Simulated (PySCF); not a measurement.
# Finite-field polarisability of Se²⁺ (selenium, charge +2)

[Ar] 3d10 4s2 4p2, high-spin 3P determinant. Computed with PySCF 2.14 in aug-cc-pVTZ-DK, with scalar relativity by spin-free X2C-1e. Frozen: [Ar] 3d10. Energy changes in a uniform field (μhartree):

| axis | F (au) | HF | MP2 | CCSD | CCSD(T) |
| --- | --- | --- | --- | --- | --- |
| x | 0.0046 | -101.694 | -99.727 | -99.378 | -99.336 |
| x | 0.0092 | -406.803 | -398.940 | -397.537 | -397.368 |
| y | 0.0046 | -100.985 | -99.393 | -99.055 | -99.028 |
| y | 0.0092 | -404.010 | -397.647 | -396.290 | -396.182 |

By symmetry the remaining axis equals y.

(1) Derive α along x at CCSD(T) from the two fields.

(2) And the mean polarisability at each level?

## Answers

(1) With ΔE = −αF²/2 − γF⁴/24, α = −(16 ΔE(F) − ΔE(2F))/(6F²) = 9.389 bohr³.

(2) The components xx, yy, zz at CCSD(T) are 9.389, 9.359, 9.359, the third axis being equal by symmetry to one of the two computed. Means: HF 9.567, MP2 9.404, CCSD 9.372, CCSD(T) 9.369 bohr³.
